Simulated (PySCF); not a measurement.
Two-dimensional NMR puzzle

Compound of formula C₅H₄FN. Correlations simulated from computed shifts and the bond graph:

HSQC (one-bond C–H):
```tsv
δH	δC
8.81	146.3
8.72	152.8
7.49	127.9
7.40	129.7
```

COSY cross peaks (H two or three bonds apart, from the bond graph; peaks can be absent where the dihedral angle is near 90°):
```tsv
δH	δH
8.72	7.40
7.49	7.40
```

HMBC (two and three bonds, from the bond graph):
```tsv
δH	δC
8.81	169.2, 152.8, 127.9
8.72	146.3, 129.7, 127.9
7.49	169.2, 152.8, 146.3, 129.7
7.40	169.2, 152.8, 127.9
```

Carbons without hydrogens: δ 169.2.

Method: shieldings: GIAO B97-2/pcSseg-2, PBE0-D3(BJ)/def2-TZVP geometry, in PySCF 2.14 (non-relativistic, in vacuum, one conformer).

Scale: $^{1}$H, $^{13}$C vs TMS (reference shieldings calculated alike).

Exchangeable hydrogens are left out of these lists.

Question: Work out the connectivity.

Answer: 3-Fluoropyridine (Fc1cccnc1).

Structure with atom numbers: `[F:1][c:2]1[cH:3][cH:4][cH:5][n:6][cH:7]1`; H(Xn) means a hydrogen on atom n.

1. δC 169.2 is C2, an aromatic carbon bearing fluorine.
2. δC 152.8 is C5, an aromatic CH next to a ring nitrogen (δH 8.72).
3. δC 146.3 is C7, an aromatic CH next to a ring nitrogen (δH 8.81).
4. δC 129.7 is C4, an aromatic CH (δH 7.40).
5. δC 127.9 is C3, an aromatic CH (δH 7.49).
6. HMBC from δH 8.81 reaches the proton-free carbon C2.
7. HMBC from δH 7.49 reaches the proton-free carbon C2.
8. HMBC from δH 7.40 reaches the proton-free carbon C2.
9. COSY links 8.72–7.40, 7.49–7.40.

This is the structure that produced the data.

Shifts are as computed. Against solution values, carbons near 30 ppm lie about +3 ppm off and those near 130 ppm about +7 ppm. Of 1211 compounds with measured shifts, 218 miss one by over three times the rms of a fit or turn the order of signals round; such compounds aren't used in these exercises.

Run time: the B97-2/pcSseg-2 NMR shielding run behind this (11 atoms in its input) took 29 s (wall time) on one thread of Arm Neoverse V2, with a peak memory of 1.2 GiB. The host was shared with other jobs, which can slow a run.
